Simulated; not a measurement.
Reaction (isomerisation): `CB(F)O[SiH3]` → `FCOB[SiH3]`

Gas-phase electronic energies from the program, PBE0-D4/def2-TZVP geometries. CCSD(T)/CBS is the MP2 limit (def2-TZVPP, def2-QZVPP) plus CCSD(T) − MP2 in def2-TZVPP, frozen cores. Functionals use def2-TZVPP. Each species was taken in one conformer, which may not be the lowest.

Task: Is it downhill or uphill in electronic energy at CCSD(T)/CBS, and by how much? (An estimate is asked.)

Result: Computed: Uphill: ΔE = +423.5 kJ/mol.

Task: What do these levels give: BLYP-D4, B97M-V, PBE0-D4, BHLYP-D4, CAM-B3LYP-D4, B2PLYP, r2SCAN0, HF/def2-SVP, SCS-MP2/def2-TZVPP, CCSD(T)/def2-TZVPP, SCS-MP2/def2-QZVPP, CCSD/CBS(def2)? (Estimate.)

Result: Computed: BLYP-D4 402.3, B97M-V 425.2, PBE0-D4 404.5, BHLYP-D4 429.1, CAM-B3LYP-D4 420.5, B2PLYP 424.3, r2SCAN0 425.7, HF/def2-SVP 421.7, SCS-MP2/def2-TZVPP 429.6, CCSD(T)/def2-TZVPP 418.3, SCS-MP2/def2-QZVPP 433.7, CCSD/CBS(def2) 428.0 kJ/mol.

Largest T1 diagnostic among the species: 0.014.

From PBE to PBE0 (25 % exact exchange), in def2-TZVPP and without D4, ΔE moves by +14.3 kJ/mol. Leaving LDA and LC-ωPBE aside and taking each functional with its dispersion term where it has one, the values, not all of them listed here, spread over 42.1 kJ/mol, from revPBE-D4 to BHLYP-D4. LDA lies +4.9 kJ/mol from PBE without D4.

Wall-clock times of runs on species here (11 atoms): revPBE-D4/def2-TZVPP single point (2 runs), 1.6 to 1.9 s each; BHLYP-D4/def2-TZVPP single point (2 runs), 2.9 to 3.7 s each; B97M-V/def2-TZVPP single point (2 runs), 5 to 9.5 s each; CCSD(T)/def2-TZVPP single point (2 runs), 2.2 to 2.6 min each. They ran on 4 threads of Arm Neoverse V1 or virtual AMD Turin. The hosts were shared, and the program was a development build.
